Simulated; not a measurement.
Input (MP2/def2-TZVP):

Input:
```yaml
crystal:
  periodic: [false, false, false]
  atoms:
    - {symbol: Ge, position_ang: [-0.00000000, -0.00000000, -0.67615959]}
    - {symbol: S, position_ang: [0.00000000, 0.00000000, 1.35231918]}
basis:
  gaussian:
    orbitals: def2-TZVP
magnetization: {spin_polarized: false}
correlation: {method: mp2, electrons: outside_noble_gas}
relax: {f_tol: 0.003, max_steps: 100}
```

End of the output:

```
reference -67292.18719174 eV, -2472.9422670137 hartree; 5, 5 occupied and 61, 61 virtual orbitals, 570 factors
densities: 0.12 GiB planned
second order -6.88823899 eV of doubles, -0.00000000 eV of singles
the calculation of the forces begins
mean field evaluation 16: about -67292.1872 eV, gradient 1.9e-6 eV
relax step   1: F+E_penalty+E_count = -67299.07543073 eV  Δ(F+E_penalty+E_count) = +0.000e0 eV  max|allowed force component| = 2.056e-1 eV/Å  Δτ_max = 0.0000 Å  (65 SCF iters, accepted)
these checks for a lower state are left out or cut short: starts, cluster_reference, orbital_swaps, neighbouring_geometries, increment
integrals: 0.03 GiB planned
570 factors; integrals over basis functions are off by at most 4.0e-4 eV
mean field: 0.17 GiB planned
mean field -67292.17472261 eV, -2472.9418087815 hartree, gradient 8.4e-7 eV, S^2 0.000000; 0 other end points of the search recorded, 0 dependent functions left out
19 core orbitals not correlated
reference -67292.17472261 eV, -2472.9418087815 hartree; 5, 5 occupied and 61, 61 virtual orbitals, 570 factors
densities: 0.12 GiB planned
second order -6.90125083 eV of doubles, -0.00000000 eV of singles
the calculation of the forces begins
relax step   2: F+E_penalty+E_count = -67299.07597344 eV  Δ(F+E_penalty+E_count) = -5.427e-4 eV  max|allowed force component| = 1.068e-1 eV/Å  Δτ_max = 0.0056 Å  (67 SCF iters, accepted)
these checks for a lower state are left out or cut short: starts, cluster_reference, orbital_swaps, neighbouring_geometries, increment
integrals: 0.03 GiB planned
570 factors; integrals over basis functions are off by at most 4.0e-4 eV
mean field: 0.17 GiB planned
mean field evaluation 32: about -67292.0476 eV, gradient 4.0e-3 eV
mean field -67292.17945790 eV, -2472.9419828004 hartree, gradient 8.3e-7 eV, S^2 0.000000; 0 other end points of the search recorded, 0 dependent functions left out
19 core orbitals not correlated
reference -67292.17945790 eV, -2472.9419828004 hartree; 5, 5 occupied and 61, 61 virtual orbitals, 570 factors
densities: 0.12 GiB planned
second order -6.89672561 eV of doubles, -0.00000000 eV of singles
the calculation of the forces begins
relax step   3: F+E_penalty+E_count = -67299.07618351 eV  Δ(F+E_penalty+E_count) = -2.101e-4 eV  max|allowed force component| = 9.495e-5 eV/Å  Δτ_max = 0.0020 Å  (68 SCF iters, accepted)
these checks for a lower state are left out or cut short: cluster_reference
integrals: 0.03 GiB planned
570 factors; integrals over basis functions are off by at most 4.0e-4 eV
mean field: 0.17 GiB planned
mean field evaluation 64: about -67292.1795 eV, gradient 4.3e-3 eV
mean field -67292.17945790 eV, -2472.9419828004 hartree, gradient 8.3e-7 eV, S^2 0.000000; 1 other end points of the search recorded, 0 dependent functions left out
19 core orbitals not correlated
reference -67292.17945790 eV, -2472.9419828004 hartree; 5, 5 occupied and 61, 61 virtual orbitals, 570 factors
densities: 0.12 GiB planned
second order -6.89672561 eV of doubles, -0.00000000 eV of singles
the calculation of the forces begins
Total energy: -67299.07618351 eV, -2473.1954327919 hartree
Atom 0 at    -0.000000     0.000000    -0.679842 Å, force    -0.000000     0.000000     0.000095 eV/Å
Atom 1 at     0.000000    -0.000000     1.356002 Å, force     0.000000    -0.000000    -0.000095 eV/Å
Dipole moment:    -0.000000     0.000000    -0.418387 e Å
Checks for a lower state left out: cluster_reference
```
